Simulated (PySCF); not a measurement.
## Substituent effects on chemical shifts

Parent skeleton `[CH2:1]=[CH:2][SiH:3]1[O:4][CH2:5][CH2:6][S:7]1`; one hydrogen on atom 1 is replaced by X. Hydrogens on one atom are averaged.

[PySCF 2.14.0 with density-fitted response routines: PBE0/pcSseg-1 with gauge-including orbitals; geometry: GFN2-xTB; no relativistic terms; in vacuum; a single conformation; fast rotation and ring inversion assumed for equivalent nuclei]

References, each an isolated molecule treated in the same way: TMS for 13C and 29Si and 1H; 17O vs H2O; 33S against CS2.

Known members:
| X | C1 | C2 | Si3 | O4 | C5 | C6 | S7 | H(C1) | H(C2) |
| --- | --- | --- | --- | --- | --- | --- | --- | --- | --- |
| isopropenyl | 156.0 | 127.3 | 10.2 | 42.4 | 70.2 | 37.7 | -147.0 | 7.13 | 5.69 |
| SCH3 | 161.2 | 126.5 | 8.3 | 53.1 | 70.2 | 36.9 | -141.3 | 6.44 | 5.91 |

Four more derivatives gave (δ, ppm):
| compound | C1 | C2 | Si3 | O4 | C5 | C6 | S7 | H(C1) | H(C2) |
| --- | --- | --- | --- | --- | --- | --- | --- | --- | --- |
| 1 | 146.6 | 148.3 | 8.7 | 45.3 | 70.8 | 36.4 | -148.2 | 6.78 | 7.22 |
| 2 | 162.9 | 128.7 | 6.2 | 44.7 | 70.4 | 36.4 | -148.0 | 6.58 | 5.61 |
| 3 | 161.3 | 131.0 | 10.2 | 53.1 | 70.2 | 37.5 | -154.0 | 6.61 | 5.98 |
| 4 | 162.5 | 128.5 | 12.4 | 53.7 | 70.4 | 37.0 | -144.3 | 6.63 | 6.21 |

Task: Their substituents are C2H5, CH2OH, CH2SiH3, COCH3. Which is which?

Result: 1: X = COCH3 (CC(=O)/C=C/[Si@H]1OCCS1); 2: X = C2H5 (CC/C=C/[Si@H]1OCCS1); 3: X = CH2SiH3 ([SiH3]C/C=C/[Si@H]1OCCS1); 4: X = CH2OH (OC/C=C/[Si@H]1OCCS1).

Experimental scales use liquid or dissolved standards, which lie at an offset from isolated H2O (liquid H2O: subtract about 36 ppm).

Cost: 6 timed runs behind this (PBE0/pcSseg-1 NMR shielding; inputs of 19 to 22 atoms) needed 95 s to 2.2 min of wall time each (median 1.9 min), on one thread of Arm Neoverse N1. The hosts were shared with other jobs.
